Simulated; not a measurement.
Reactions of CH9AlBNSi, SMILES `C[SiH2][B](N)[AlH2]`.

Isolated molecules relaxed with PBE0-D4/def2-TZVP; ΔE leaves out vibrations. CCSD(T)/CBS is the MP2 limit (def2-TZVPP, def2-QZVPP) plus CCSD(T) − MP2 in def2-TZVPP, frozen cores. This one scheme is used for every species. Elements past krypton have def2 core potentials. For I, Sn outer-core shells are correlated without core-valence functions, which leaves a few kJ/mol of doubt a bond. One conformer a species, not always the lowest.

```tsv
reaction	CCSD(T)/CBS(def2) (kJ/mol)
`C[SiH2][B](N)[AlH2]` + silanol → `[AlH2][O][SiH3]` + `C[SiH2]BN`	?
`C[SiH2][B](N)[AlH2]` + `NC#C[SiH3]` → `[AlH2][NH]C#C[SiH3]` + `C[SiH2]BN`	-141
`C[SiH2][B](N)[AlH2]` + dimethyl ether → `CO[CH2][AlH2]` + `C[SiH2]BN`	-10
`C[SiH2][B](N)[AlH2]` + HI → `[AlH2][I]` + `C[SiH2]BN`	-191
`C[SiH2][B](N)[AlH2]` + `BF` → `[BH2][AlH2]` + `C[SiH2]B(N)F`	?
`C[SiH2][B](N)[AlH2]` + `BF` → `C[SiH2]BN` + `F[BH][AlH2]`	14
`C[SiH2][B](N)[AlH2]` + `[F][Sn]([SiH3])([Cl])[Cl]` → `C[SiH2][B]([AlH2])[SiH3]` + `[NH2][Sn]([F])([Cl])[Cl]`	166
`C[SiH2][B](N)[AlH2]` + `[CH2]1[NH][AlH]1` → `[AlH2][N]1[CH2][AlH]1` + `C[SiH2]BN`	-139
```

Q: Fill in the missing values. (Estimate.)

A: Computed: `C[SiH2][B](N)[AlH2]` + silanol → `[AlH2][O][SiH3]` + `C[SiH2]BN`: -195.1 kJ/mol; `C[SiH2][B](N)[AlH2]` + `BF` → `[BH2][AlH2]` + `C[SiH2]B(N)F`: +16.5 kJ/mol.

Largest T1 diagnostic: 0.015, for `[CH2]1[NH][AlH]1`.

Wall-clock times of runs on species here (2 to 15 atoms): PBE0-D4/def2-TZVPP single point (19 runs), 0.3 to 5.5 s each; CCSD(T)/def2-TZVPP single point (19 runs), 0.8 s to 19 min each. They ran on 2 to 4 threads of various AMD EPYC, Arm Neoverse and Intel Xeon processors (where recorded). Some hosts were shared, so the times are rough. The program was a development build.
